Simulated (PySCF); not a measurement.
Correlation energy of Po (polonium, neutral)

[Xe] 4f14 5d10 6s1 6p4 6d1, one real determinant (an excited configuration). Computed with PySCF 2.14 in x2c-TZVPPall with one added diffuse shell each of s, p, d, f type (12s8p7d4f, 99 functions), with the spin-free X2C one-electron Hamiltonian (Gaussian nucleus). Frozen: [Xe] 4f14 5d10; 6 electrons correlated.

MP2 pair energies summed by pair of shells (mhartree):

```
 pair  energy  share (%)
6p-6p  -45.97       69.1
6p-6d  -12.35       18.6
6s-6p   -7.69       11.6
6s-6d   -0.52        0.8
```

Total MP2 correlation energy: -66.53 mhartree.

Same-spin part -20.09 and opposite-spin part -46.44 mhartree; SCS-MP2 scales them by 1/3 and 6/5 to -62.42 mhartree.

The reference is one real determinant that mixes LS terms of this configuration.

Spin-orbit coupling is strong in this species, so the high-spin LS determinant is a model state.
